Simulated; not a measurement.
Species: Mt. Configuration: [Rn] 5f14 6d7 7s1 7p1 (a chosen configuration; the ground configuration is not known). Calculated with a radial shooting solver on a logarithmic mesh with Libxc functionals: scalar-relativistic Kohn-Sham, SCAN, spin-polarised, spherical densities, finite nucleus; open shells are filled with parallel spins first (spin-orbit coupling, left out, can overturn this in heavy ions); meta-GGA in the generalised Kohn-Sham scheme; Fermi nuclear charge, rms radius 6.02 fm (estimated from 0.836 A^(1/3) + 0.57 fm).

Normalised radial functions P(r) = r R(r), r in bohr:

r,5f down,6d down
0.001236,0.0000,0.0000
0.002013,0.0000,0.0001
0.003279,0.0000,0.0005
0.005342,0.0001,0.0016
0.008772,0.0003,0.0056
0.01429,0.0017,0.0179
0.02328,0.0088,0.0508
0.03823,0.0413,0.1195
0.06227,0.1561,0.1886
0.1014,0.4303,0.1055
0.1653,0.7087,-0.1883
0.2714,0.3203,-0.1490
0.4421,-0.8147,0.3461
0.7202,-1.2379,0.0686
1.183,-0.6281,-0.6998
1.927,-0.1349,-0.7275
3.139,-0.0106,-0.3318
5.113,-0.0002,-0.0766
8.396,0.0000,-0.0065
13.68,0.0000,-0.0001

5f down: eigenvalue -51.992 eV, 1 radial node at r = 0.316 bohr, <r> = 0.773 bohr, 90 % of the charge inside 1.18 bohr. 6d down: eigenvalue -6.634 eV, 3 radial nodes at r = 0.123, 0.315, 0.751 bohr, <r> = 1.91 bohr, 90 % of the charge inside 2.94 bohr.

Empty levels of this run are not shown, since the potential may be unsettled where no density lies.

Run time: the calculation behind this took 0.42 s of wall time on one thread (processor not recorded).
